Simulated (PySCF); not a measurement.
**Diatomics of I with the sixth-period p block**

PBE0 with double-zeta basis sets in PySCF, for the lowest determinant that a PBE0 search found; no spin–orbit coupling. De refers to high-spin ground-configuration atoms. A positive dipole means M(−)I(+).

```
 M       basis  state (unpaired electrons)  Re (Å)  ωe (cm⁻¹)  De (eV)  μ (D)
Tl    def2-SVP      singlet (closed shell)   2.867        149     3.57  -4.63
Pb    def2-SVP               doublet (π ↑)   2.823        167     2.95  -3.39
At  cc-pVDZ-PP      singlet (closed shell)   2.784        189     1.78  -0.71
```

The shortest bond is that of AtI (2.784 Å), the longest that of TlI (2.867 Å). TlI is bound most strongly (3.57 eV) and AtI least (1.78 eV).

The rows differ in basis set, which adds steps of its own.

The state changes along the series, so neighbouring rows are not always alike in their bonding.

Spin–orbit coupling is left out, which matters for elements this heavy, above all for dissociation energies. States were picked by a PBE0 search and need not be the measured ground states.
